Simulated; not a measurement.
**Reading a saddle point**

A first-order saddle point of C2H10Si2, closed shell, PBE0-D4/def2-TZVP, with one imaginary mode of 1004i cm⁻¹:

| atom | x (Å) | y (Å) | z (Å) |
| --- | --- | --- | --- |
| Si1 | -0.1973 | 0.3670 | 1.1485 |
| C2 | 0.1056 | -1.4380 | -0.1137 |
| C3 | 1.3668 | -0.8429 | -0.2354 |
| H4 | 1.2670 | 0.5902 | 0.4882 |
| H5 | 0.4390 | -0.5138 | 2.1691 |
| H6 | -1.0586 | 1.1721 | 2.1267 |
| Si7 | -1.1200 | 1.3086 | -0.7897 |
| H8 | -0.0358 | -2.2557 | 0.5807 |
| H9 | -0.5657 | -1.4333 | -0.9644 |
| H10 | 1.6540 | -0.3748 | -1.1708 |
| H11 | 2.1800 | -1.1583 | 0.4085 |
| H12 | -0.3356 | 0.9699 | -2.0122 |
| H13 | -2.5146 | 0.8179 | -0.9849 |
| H14 | -1.1849 | 2.7909 | -0.6505 |

Computed with an electronic-structure code (basis: def2-TZVPP and def2-QZVPP); correlated methods freeze the cores. Extrapolation: Hartree–Fock as exp(−7.88 √X), correlation as X^−2.97.

Which contacts change along the imaginary mode, and what lies on either side? (A judgement: the text doesn't fix the answer.)

The calculation gives: The step is C₂H₁₀Si₂ (CC[SiH2][SiH3]) → Si₂H₆ ([SiH3][SiH3]) + C₂H₄ (C=C), with the molecules in contact on both sides. Shortening one way: Si1–H4; lengthening the same way: Si1–C2, C3–H4.
```csv
pair,one side (Å),saddle (Å),other side (Å)
Si1–H4,3.08,1.62,1.49
Si1–C2,1.88,2.22,3.84
C3–H4,1.09,1.61,3.34
```

Which side is lower, and how far does the saddle lie above each? (An estimate is asked for; the value comes from the calculation.)

The calculation gives: The side with Si1–C2, C3–H4 short is lower by 1.327 eV; the saddle lies 3.541 eV above it and 2.214 eV above the other (CCSD(T) at an estimated basis limit (MP2 extrapolated from triple and quadruple zeta, plus CCSD(T) − MP2 in triple zeta); electronic energies).

T1 diagnostic: at most 0.017.

Labels in which every atom is bracketed show which atoms are joined, not bond orders.

For scale, one of the runs: CCSD(T)/def2-TZVPP, 286 basis functions, launched by `dft run in.yaml --threads 8 --pin off --events-out ev --progress --plain --max-ram 19148MiB`. The run took 48 s on 8 CPU threads of an Intel Xeon Platinum 8488C (shared host), with 8.2 GiB of host memory at its peak.
